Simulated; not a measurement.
Lr98+, configuration [He] 2s2 2p1 (the NIST ground configuration).

Method: Dirac Kohn-Sham, LB94 model potential, spin-unpolarised, spherical densities, finite nucleus; open shells fill j = l - 1/2 first; Fermi nuclear charge, rms radius 5.95 fm (estimated from 0.836 A^(1/3) + 0.57 fm); computed with a radial shooting solver on a logarithmic mesh with Libxc functionals.

Energy parts (Ry):
| part | energy |
|---|---|
| kinetic | 52966.0765 |
| electron-nucleus | -88452.7646 |
| Hartree | 921.8116 |
(The LB94 potential has no energy functional, so no total or exchange-correlation energy is given.)

Orbitals (lengths in bohr, moments of r in powers of bohr; r(max) is where P^2 peaks; r(90%) holds 90 % of the orbital's charge):
orbital	occ.	eigenvalue (Ry)	r(90%)	r(max)	small-component weight
1s1/2	2	-12363.32	0.0214	0.006481	1.67e-01
2s1/2	2	-3142.237	0.0728	0.03968	4.25e-02
2p1/2	1	-3114.540	0.0617	0.02689	4.26e-02
2p3/2	0	-2567.471	0.0762	0.03699	3.48e-02

The highest occupied level is 2p1/2 at -42375 eV. For comparison, the ionisation energy in NIST's Atomic Spectra Database is 42300 eV (theoretical). In exact Kohn-Sham theory the highest level is minus the ionisation energy, but local and semilocal functionals leave it too shallow, through self-interaction and a potential that decays too fast; potentials with the right tail come closer. The density falls to 0.001 e/bohr^3 at r = 0.20 bohr. The electron density at the nucleus is 1.485e+07 e/bohr^3. Summed over all electrons, <r^2> = 0.007106 bohr^2, which gives a Langevin (diamagnetic) susceptibility term of -0.00563 x 10^-6 cm^3/mol.

Beside tabulated values, note that spin-unpolarised runs miss the spin-polarisation part of the exchange energy of open shells.

Cost: the run behind this took 0.05 s of wall time on one thread (processor not recorded).
